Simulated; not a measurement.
The californium ion Cf18+, 80 electrons, occupied as [Hg]. Calculated with a radial shooting solver on a logarithmic mesh with Libxc functionals: scalar-relativistic Kohn-Sham, PBE, spin-unpolarised, spherical densities, point nucleus.

Unscreened Slater integrals over Kohn-Sham orbitals (eV).

\begin{tabular}{lr}
integral & value \\ \hline
F0(6s,6s) & 22.645 \\
F0(6s,5d) & 25.971 \\
G2(6s,5d) & 4.5530 \\
F0(6s,5p) & 26.620 \\
G1(6s,5p) & 2.8142 \\
F0(6s,5s) & 27.205 \\
G0(6s,5s) & 1.7448 \\
F0(5d,5d) & 33.742 \\
F2(5d,5d) & 17.981 \\
F4(5d,5d) & 12.385 \\
F0(5d,5p) & 35.490 \\
F2(5d,5p) & 18.768 \\
G1(5d,5p) & 23.563 \\
G3(5d,5p) & 14.981 \\
F0(5d,5s) & 37.019 \\
G2(5d,5s) & 16.673 \\
F0(5p,5p) & 37.652 \\
F2(5p,5p) & 20.330 \\
F0(5p,5s) & 39.605 \\
G1(5p,5s) & 26.012 \\
F0(5s,5s) & 42.068 \\
\end{tabular}

Timing: the calculation behind this took 0.17 s of wall time on one thread (processor not recorded).
